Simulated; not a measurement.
Program: an electronic-structure code.

input.yaml

```yaml
crystal:
  periodic: [false, false, false]
  atoms:
    - { symbol: B, position_ang: [0.102793, -0.259516, 0.072576] }
    - { symbol: C, position_ang: [-0.060619, -0.012388, 1.617865] }
    - { symbol: H, position_ang: [-1.09444, -0.048109, 1.972365] }
    - { symbol: H, position_ang: [0.514223, -0.760062, 2.174171] }
    - { symbol: H, position_ang: [0.35887, 0.962191, 1.886632] }
    - { symbol: O, position_ang: [1.340238, -0.184988, -0.468651] }
    - { symbol: H, position_ang: [1.334748, -0.353734, -1.408811] }
    - { symbol: O, position_ang: [-0.928705, -0.550561, -0.765694] }
    - { symbol: H, position_ang: [-1.777009, -0.591433, -0.335352] }
basis:
  gaussian: { orbitals: def2-SVP }
hamiltonian:
  xc: { name: BHLYP }
  dispersion: d4
md:
  timestep: -0.5
  n_steps: 25
  ensemble: nve
  temperature: 200.0
  initial_velocities: maxwell_boltzmann
  seed: 887990
  masses: [{ species: H, mass: 3.016 }]
```

Run as:

```bash
$ dft run input.yaml --threads 1 --pin off --max-ram 2048MiB --backend cpu --events-out ev --progress --plain --runs-dir out
```

What happens when this is run?

The input was rejected before any iteration.

```
Error: invalid value for `md.timestep`: must be finite and > 0; got -0.5 fs
```

Timing: the BHLYP-D4/def2-SVP dynamics run behind this (9 atoms in its input) lasted 0.02 s of wall time on one thread of Intel Xeon Platinum 8488C (Sapphire Rapids). The host was shared, and the program was a development build.
